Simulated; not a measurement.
Results of a calculation; reference values are marked as such.
Question: Neutral flerovium, configuration [Rn] 5f14 6d10 7s2 7p2 (a chosen configuration; the ground configuration is not known). Level of theory: scalar-relativistic Kohn-Sham, PBEsol, spin-unpolarised, spherical densities, finite nucleus; Fermi nuclear charge, rms radius 6.1 fm (estimated from 0.836 A^(1/3) + 0.57 fm) (a radial shooting solver on a logarithmic mesh with Libxc functionals). Some entries of the table are withheld. Estimate them.

| orbital | occ. | eigenvalue (eV) | <r^2> (bohr^2) |
|---|---|---|---|
| 1s | 2 | -201764.7 | 0.0001318 |
| 2s | 2 | -41449.06 | 0.001912 |
| 2p | 6 | -30728.92 | 0.002035 |
| 3s | 2 | -11159.60 | 0.01250 |
| 3p | 6 | -8307.589 | 0.01526 |
| 3d | 10 | -6640.045 | 0.01310 |
| 4s | 2 | -3217.465 | 0.05578 |
| 4p | 6 | (1) | 0.07161 |
| 4d | 10 | (2) | (3) |
| 4f | 14 | (4) | 0.06957 |
| 5s | 2 | -850.9094 | 0.2135 |
| 5p | 6 | -542.3320 | 0.2898 |
| 5d | 10 | -309.9014 | 0.3702 |
| 6s | 2 | -162.5375 | (5) |
| 5f | 14 | -98.4330 | 0.5240 |
| 6p | 6 | -77.5974 | 1.366 |
| 6d | 10 | -17.1929 | 2.746 |
| 7s | 2 | -15.5299 | 5.285 |
| 7p | 2 | -3.2432 | 14.92 |

Answer: 
(1) 4p eigenvalue (eV): -2295.509
(2) 4d eigenvalue (eV): -1661.808
(3) 4d <r^2> (bohr^2): 0.07735
(4) 4f eigenvalue (eV): -1082.322
(5) 6s <r^2> (bohr^2): 0.8669

Cost: the calculation behind this took 0.19 s (wall time) on one thread (processor not recorded).
